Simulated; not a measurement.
Reactions of ClH2InO (`[OH][InH][Cl]`).

Gas-phase electronic energies from the program, PBE0-D4/def2-TZVP geometries. CCSD(T)/CBS adds triple-zeta CCSD(T) − MP2 to the extrapolated MP2 energy (def2 sets, frozen cores). This one scheme is used for every species, atoms too. Open shells (•) are unrestricted, without spin–orbit coupling. def2 core potentials past Kr. For In, Sn outer-core shells are correlated without core-valence functions, so the limit isn't a true one: a few kJ/mol of doubt a bond, and 10 to 20 or more in all where bonds break to atoms. One conformer a species, not always the lowest.

**Question.** Order these by ΔE at CCSD(T)/CBS, lowest first. (Estimate.)
A. `[OH][InH][Cl]` + `C#C[SiH](Cl)OC` → `C#[C][InH][Cl]` + `CO[SiH](O)Cl`
B. `[OH][InH][Cl]` + `[NH2][SnH3]` → `[Cl][InH2]` + `[NH2][SnH2][OH]`
C. `[OH][InH][Cl]` → H• + `[O][InH][Cl]`•
D. `[OH][InH][Cl]` + `FC(F)(F)B(Cl)Cl` → `[OH][InH][B](Cl)Cl` + `FC(F)(F)Cl`
E. `[OH][InH][Cl]` → `[Cl][InH]`• + `[OH]`•
F. `[OH][InH][Cl]` + H–F → `[F][InH][Cl]` + H₂O
G. `[OH][InH][Cl]` + CH₃NH₂ → `C[NH][InH][OH]` + HCl

**Answer.** A (-62.9 kJ/mol), F (-24.1 kJ/mol), B (+10.8 kJ/mol), G (+111.7 kJ/mol), D (+177.6 kJ/mol), E (+397.1 kJ/mol), C (+528.9 kJ/mol).

Largest T1 diagnostic: 0.018, for `[Cl][InH]`•.

Wall times of runs on species here: PBE0-D4/def2-TZVP vibrational analysis (17 runs), 0.8 s to 2.8 min each. They ran on 2 to 4 threads of various AMD EPYC, Arm Neoverse and Intel Xeon processors (where recorded). Some shared hosts; development build.
